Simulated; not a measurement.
A structure relaxed at PBE-D4/def2-SVPD, charge -1, doublet:

Cartesian coordinates in Å:
```
Cu -2.175 0.036 -0.318
F -1.430 1.708 -0.615
F -4.019 0.105 -0.386
F -1.583 -1.682 0.051
N 3.575 -0.244 -0.419
C 2.461 -0.126 -0.077
C 1.079 0.020 0.349
H 1.037 0.235 1.434
H 0.489 -0.904 0.163
H 0.568 0.852 -0.182
```

(1) Give its formula and point group.

(2) Summarise the bond lengths by kind (pairs closer than 1.2 times the sum of covalent radii, bridged metal pairs left out).

Answers

(1) C2H3CuF3N⁻. Point group Cs (tolerance 0.1 Å).

(2) 3 × Cu–F 1.85 Å; 1 × C–N 1.17 Å; 1 × C–C 1.45 Å; 3 × C–H 1.11 Å. The metal has 3 neighbours: F 1.85 Å, F 1.85 Å, F 1.85 Å.

In the doublet geometry the species has come apart into loosely held pieces.

The PBE-D4/def2-SVPD relaxation behind this (10 atoms in its input) took 1.9 min on 4 threads of Arm Neoverse V2. The host was shared, so the time is rough. The program was a development build.
